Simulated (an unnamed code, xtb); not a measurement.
One start, two levels: GaBr2 (intended: SMILES [Br][Ga][Br]), every atom displaced at random, sigma 0.10 A.

```xyz
3

Ga    -0.2169     0.8100    -0.2800
Br    -1.7464    -1.1440    -0.2616
Br     1.9634     0.3340     0.5415
```
Charge 0, spin multiplicity 2.

With GFN2-xTB as run in xtb the first stationary point (minimum) lies 1.69 kJ/mol below the start; the intended bonds are there; point group C2v.

Q: What does PBE0/def2-TZVP, unrestricted (unnamed code) give from the same start?

A: The same connectivity: the first stationary point (minimum) lies 15.10 kJ/mol below the start; the intended bonds are there; point group C2v.
Bonds (Å): Ga1–Br2 2.315, Ga1–Br3 2.315; angles (°): Br2–Ga1–Br3 120.3. GFN2-xTB: This xTB method has no spin polarisation; the multiplicity only sets the occupations.
PBE0: <S²> = 0.75. Bonds are judged by distance (1.2 times the sum of covalent radii, 1.32 for bridging hydrogen, 1.5 where pieces are held stiffly; atoms across a flat four-ring of two O, N, S or halogen bridges, and doubly bridged s-block atoms, are not joined).
